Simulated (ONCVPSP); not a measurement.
Logarithmic derivatives: barium (Ba), ONCV

* Element: barium (Ba)
* Generator: ONCVPSP 4.0.1
* Type: optimised norm-conserving Vanderbilt (ONCV)
* Functional: LDA (Perdew-Wang 92)
* Relativity: scalar-relativistic
* Frozen core: [Kr] 4d10
* Valence charge: 10
* Reference configuration: 5s2 5p6 6s1.5 (charge +0.5)
* Partial waves: 5s+6s: rc 2.95 bohr, ncon 4, nbas 7, qcut 3.7 1/bohr, 2 projectors; 5p: rc 2.75 bohr, ncon 4, nbas 8, qcut 3.9 1/bohr, 1 projector; d scattering state at 0.15 Ha: rc 2.80 bohr, ncon 4, nbas 8, qcut 3.2 1/bohr, 3 projectors, debl 3.7 Ha
* Local potential: polynomial inside 2.35 bohr (lpopt 4, dvloc0 6 Ha)
* Core correction: none

In the d channel the program set the typed energies aside and used 0.050, 3.750, 7.450 Ha.

The phase is arctan(r·R′/R) of the radial function R(r), unwrapped; energies in Ha, scanned from -3 to 5 Ha. A pole is an energy at which the radial function vanishes at the test radius. The pseudo phase is shifted by a multiple of π to meet the all-electron one at the reference energy, and phase errors are pseudo minus all-electron; the curves can meet again beyond the range given. Levels narrower than the energy grid can be missing from the lists of poles.

| channel | radius (bohr) | reference energy (Ha) | poles, all-electron | poles, pseudo | unbroken range about the reference energy with phases within 0.05 rad | phase error 1 Ha above the reference energy (rad) |
| --- | --- | --- | --- | --- | --- | --- |
| s | 3.00 | -0.20 | -1.27, 1.55 | -1.27, 1.51, 4.74 | below 2.4 | -0.002 |
| p | 2.79 | -0.79 | -0.54, 2.78 | -0.54, 3.25 | below 0.3 | +0.034 |
| d | 2.84 | 0.05 | 0.49, 3.76 | 0.49, 3.76 | the whole range | -0.002 |

Phases in the p channel:

| E (Ha) | all-electron | pseudo |
| --- | --- | --- |
| -2.98 | 1.371 | 1.372 |
| -2.76 | 1.358 | 1.359 |
| -2.54 | 1.342 | 1.343 |
| -2.32 | 1.322 | 1.323 |
| -2.10 | 1.296 | 1.296 |
| -1.88 | 1.258 | 1.259 |
| -1.66 | 1.200 | 1.202 |
| -1.44 | 1.091 | 1.095 |
| -1.22 | 0.811 | 0.817 |
| -1.00 | -0.337 | -0.329 |
| -0.78 | -1.306 | -1.306 |
| -0.56 | -1.556 | -1.554 |
| -0.34 | -1.679 | -1.674 |
| -0.12 | -1.777 | -1.767 |
| 0.10 | -1.889 | -1.867 |
| 0.32 | -2.062 | -2.009 |
| 0.54 | -2.425 | -2.269 |
| 0.76 | -3.236 | -2.848 |
| 0.98 | -3.981 | -3.682 |
| 1.20 | -4.296 | -4.145 |
| 1.42 | -4.444 | -4.353 |
| 1.64 | -4.528 | -4.464 |
| 1.86 | -4.584 | -4.533 |
| 2.08 | -4.625 | -4.580 |
| 2.30 | -4.657 | -4.616 |
| 2.52 | -4.684 | -4.644 |
| 2.74 | -4.708 | -4.668 |
| 2.96 | -4.731 | -4.689 |
| 3.18 | -4.753 | -4.707 |
| 3.40 | -4.777 | -4.725 |
| 3.62 | -4.804 | -4.742 |
| 3.84 | -4.838 | -4.760 |
| 4.06 | -4.883 | -4.779 |
| 4.28 | -4.952 | -4.801 |
| 4.50 | -5.075 | -4.828 |
| 4.72 | -5.369 | -4.862 |
| 4.94 | -6.264 | -4.910 |

Timing: the ONCVPSP run behind this took 6.1 s (wall time) on one thread (processor not recorded).
